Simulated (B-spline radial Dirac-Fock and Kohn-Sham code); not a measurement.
The L2-M23M23 Auger spectrum of Fm³⁺

System: fermium as Fm³⁺, configuration [Rn] 5f9 6d2 (not the ground configuration).

Method: Dirac-Fock ΔSCF + Breit + QED. Computed with a radial B-spline solver. The two-hole levels come from diagonalising the Coulomb interaction among the jj configurations; intensities are independent-particle Coulomb rates. Kinetic energies are from the vacuum level. The model has no electron correlation. Open outer shells are spectators and are not coupled to the holes.

| kinetic energy (eV) | J | leading jj holes (weight) | leading LS term (weight) |
| --- | --- | --- | --- |
| 12893.5 | 0 | M2M2 (1.00) | ³P0 (0.66) |
| 14280.5 | 2 | M2M3 (1.00) | ¹D2 (0.67) |
| 14293.9 | 1 | M2M3 (1.00) | ³P1 (1.00) |
| 15638.2 | 0 | M3M3 (1.00) | ¹S0 (0.66) |
| 15665.5 | 2 | M3M3 (1.00) | ³P2 (0.67) |

The intensity is shared as follows: 14280.5 eV 46.9 %, 12893.5 eV 30.4 %, 14293.9 eV 21.8 %, 15638.2 eV 0.5 %, 15665.5 eV 0.4 %.

The strongest line, by its leading LS label ¹D2, lies at 14280.5 eV. The mean weight of the leading component is 1.00 in jj and 0.73 in LS coupling, so jj labels describe these levels better.
